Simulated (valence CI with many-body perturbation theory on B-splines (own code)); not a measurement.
Values are calculated unless marked as measured or tabulated.
**Hyperfine factors and g values of Es XXXV**

Level of theory: configuration interaction combined with many-body perturbation theory (CI+MBPT): five valence electrons over a frozen Dirac-Fock core [Kr] 4d10 4f14, a basis of 9 s, 9 p, 8 d, 6 f, 3 g, 1 h functions for each j, with the one-electron correlation potential Σ1, the two-electron term Σ2, the three-electron term Σ3, Breit, model QED; selected CI, second order for the rest (own B-spline code, finite nucleus).

No measured spectrum was set against this ion. As an estimate, large intervals hold to a few tenths of a per cent, small ones and those within an open d or f shell to about a per cent. The list stops below the first excitations out of the core.

A/g_I is the dipole constant over the nuclear g factor μ/I (μ in nuclear magnetons, uniformly magnetised nucleus), B/Q the quadrupole constant per barn. Both hold the static response of the core; the bare values leave it out. Large factors of s and p1/2 electrons are usually good to 5 to 10 %; those of open d and f shells near neutrality can be off by tens of per cent, and small factors of p3/2, d and f electrons come from cancelling terms and can be off by a factor of two or in sign, in half-filled shells by more. B is blank for J = 1/2, where it vanishes, and for nearly pure S terms. Energies count from the lowest level.

Levels are named by their leading jj configuration (3d3/2^4 stands for four electrons in 3d with j = 3/2), which in mixed levels can hold well under half, so a name can repeat and another be missing.

```tsv
Level	E (cm⁻¹)	g	A/g_I (MHz)	A/g_I bare	B/Q (MHz/b)	B/Q bare
(5s^2 5p1/2^2 5p3/2) J=3/2	0	1.349	42200	38600	95400	90700
(5s^2 5p1/2 5p3/2^2) J=3/2	885940	1.462	-105000	-103000	8820	8440
(5s^2 5p1/2 5p3/2^2) J=5/2	915970	1.197	191000	183000	73.2	103
(5s^2 5p1/2 5p3/2^2) J=1/2	955170	0.661	785000	756000		
(5s^2 5p1/2^2 5d3/2) J=3/2	1020500	0.788	20900	20000	16400	14700
(5s^2 5p1/2^2 5d5/2) J=5/2	1221300	1.207	12500	11800	8920	7170
(5s 5p1/2^2 5p3/2^2) J=5/2	1550300	1.470	460000	440000	25200	24100
(5s 5p1/2^2 5p3/2^2) J=1/2	1633600	2.062	2130000	2050000		
(5s 5p1/2^2 5p3/2^2) J=3/2	1641300	1.184	-364000	-353000	-17400	-16700
(5s^2 5p3/2^3) J=3/2	1847000	1.315	43800	40400	-105000	-99700
```

The calculation behind this took 2.8 min (wall time) on one thread of Arm Neoverse V1. The host was shared, so the time is rough.
